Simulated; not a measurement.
Reaction (formal exchange of groups at a B–Br bond): `COBBr` + `FB(Cl)Br` → `COBB(F)Cl` + Br₂

Gas-phase electronic energies from the program, PBE0-D4/def2-TZVP geometries. CCSD(T)/CBS adds triple-zeta CCSD(T) − MP2 to the extrapolated MP2 energy (def2 sets, frozen cores). Functionals use def2-TZVPP. For Br outer-core shells are correlated without core-valence functions, which leaves a few kJ/mol of doubt a bond. Scalar relativity is left out up to krypton. Each species was taken in one conformer, which may not be the lowest.

```tsv
level	ΔE (eV)
LDA (SPW92)	2.74
PBE0-D4	2.69
BHLYP-D4	2.67
PBE0	2.68
BHLYP	2.65
RPA@PBE/def2-TZVPP	2.65
MP2/def2-QZVPP	2.97
MP2/CBS(def2)	2.97
```

What does CCSD(T)/CBS give? (Best estimate.)

The program gave: +2.75 eV. The listed levels differ from it by -0.01, -0.06, -0.08, -0.07, -0.10, -0.10, 0.22, 0.22 eV.

Largest T1 diagnostic among the species: 0.014.

From PBE to PBE0 (25 % exact exchange), in def2-TZVPP and without D4, ΔE moves by +0.11 eV. At CCSD(T), def2-SVP lies +0.17 eV from the extrapolated value and def2-TZVPP +0.05 eV.

CCSD(T)/CBS has its own doubt, a few kJ/mol and more with outer-core shells, so smaller differences from it don't rank the levels.

Wall-clock times of runs on species here (2 to 10 atoms): PBE0-D4/def2-TZVPP single point (4 runs), 0.8 to 2.9 s each; PBE0-D4/def2-TZVP vibrational analysis (4 runs), 4.8 s to 2.6 min each. They ran on 2 to 4 threads of Arm Neoverse V1 (where recorded). Some hosts were shared, so the times are rough. The program was a development build.
